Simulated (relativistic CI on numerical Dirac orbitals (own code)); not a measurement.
One change at a time: Ac LXXXVIII

Base calculation: Dirac-Coulomb-Breit CI, orbitals from a KLI potential per configuration, QED by a radiative potential, unscaled Slater integrals.

Configuration list: 1s², 1s2s, 1s2p, 1s3s, 1s3p, 1s3d, 1s4s, 1s4p, 1s4d, 1s4f, 1s5s, 1s5p, 1s5d, 1s5f, 1s5g, 1s6s, 1s6p, 1s6d, 2s². Levels of other configurations are missing.

Variants: (1) QED terms removed. Shifts of the energy above 1s² ¹S0, in eV, for the lowest level and the first level of each name with at least 55 % of one term (blank where a level changes its place among those of its configuration and J or its character, or is not in the variant):

| Level | Base | Δ(1) |
| --- | --- | --- |
| 1s² ¹S0 | 0 | 0 |
| 1s2s ³S1 | 88981 | +187 |
| 1s2p ³P°1 | 89124 | +223 |
| 1s2s ¹S0 | 89216 | +187 |
| 1s2p ³P°0 | 89219 | +223 |
| 1s2p ³P°2 | 92848 | +222 |
| 1s2p ¹P°1 | 92910 | +222 |
| 1s3s ³S1 | 106648 | +219 |
| 1s3p ³P°1 | 106685 | +229 |
| 1s3p ³P°0 | 106709 | +229 |
| 1s3s ¹S0 | 106710 | +218 |
| 1s3p ³P°2 | 107795 | +229 |
| 1s3d ³D2 | 107804 | +231 |
| 1s3d ³D1 | 107812 | +231 |

At this charge energies of transitions that change n are usually good to better than 1 %, and those within a shell (Δn = 0) to a few per cent.

Ionisation energy from the two ground configurations alone: base 119939 eV; QED terms removed 120171 eV. The NIST ASD value (theoretical) is 119946 eV.

LS names give the leading component of a level, which can be under half, so a name can repeat, a term be missing and a line seem to break the LS rules.

Timing: of two timed runs behind this, the shorter took 0.2 s of wall time and the longer 2.5 s, on one thread (processor not recorded).
